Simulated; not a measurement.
```yaml
crystal:
  periodic: [false, false, false]
  atoms:
    - {symbol: C, position_ang: [-1.711099, -0.241145, -0.449204]}
    - {symbol: Si, position_ang: [0.076734, 0.100821, -0.092029]}
    - {symbol: C, position_ang: [1.022195, -1.387532, 0.483962]}
    - {symbol: C, position_ang: [0.687222, 1.778081, 0.180692]}
    - {symbol: O, position_ang: [0.863617, 1.125498, -1.137962]}
    - {symbol: H, position_ang: [-2.223868, -0.618398, 0.439473]}
    - {symbol: H, position_ang: [-1.809478, -0.996088, -1.234315]}
    - {symbol: H, position_ang: [-2.214759, 0.667841, -0.781856]}
    - {symbol: H, position_ang: [0.588875, -1.797702, 1.399927]}
    - {symbol: H, position_ang: [2.063704, -1.126645, 0.678345]}
    - {symbol: H, position_ang: [1.000471, -2.174971, -0.274643]}
    - {symbol: H, position_ang: [1.636445, 1.982783, 0.673554]}
    - {symbol: H, position_ang: [0.040240, 2.652459, 0.128653]}
basis:
  gaussian: {orbitals: aug-cc-pVTZ}
hamiltonian: {xc: {name: BLYP}, dispersion: d4}
```

```sh
$ dft run in.yaml --threads 4 --pin off --events-out ev --progress --plain --max-ram 10444MiB
```

It prints (some lines left out):

```
Functional definition: BLYP
1656 factors; their error is unknown
mean field evaluation 1: about -13139.9089 eV, gradient 1.1e2 eV
mean field evaluation 2: about -13026.3017 eV, gradient 2.1e2 eV
mean field evaluation 4: about -13165.9498 eV, gradient 1.3e1 eV
mean field evaluation 8: about -13166.5551 eV, gradient 2.3e-1 eV
mean field evaluation 16: about -13166.5157 eV, gradient 3.7e-4 eV
mean field -13166.51568140 eV, -483.8605267067 hartree, gradient 5.9e-5 eV, S^2 0.000000; 0 other end points of the search recorded, 0 dependent functions left out
reference -13166.51614623 eV, -483.8605437888 hartree; 24, 24 occupied and 394, 394 virtual orbitals, 1656 factors
Total energy: -13167.08124416 eV, -483.8813107545 hartree
```

Hardware: 4 threads of an Arm Neoverse N1 on a shared host. Wall time 9.5 s, peak host memory 0.81 GiB.
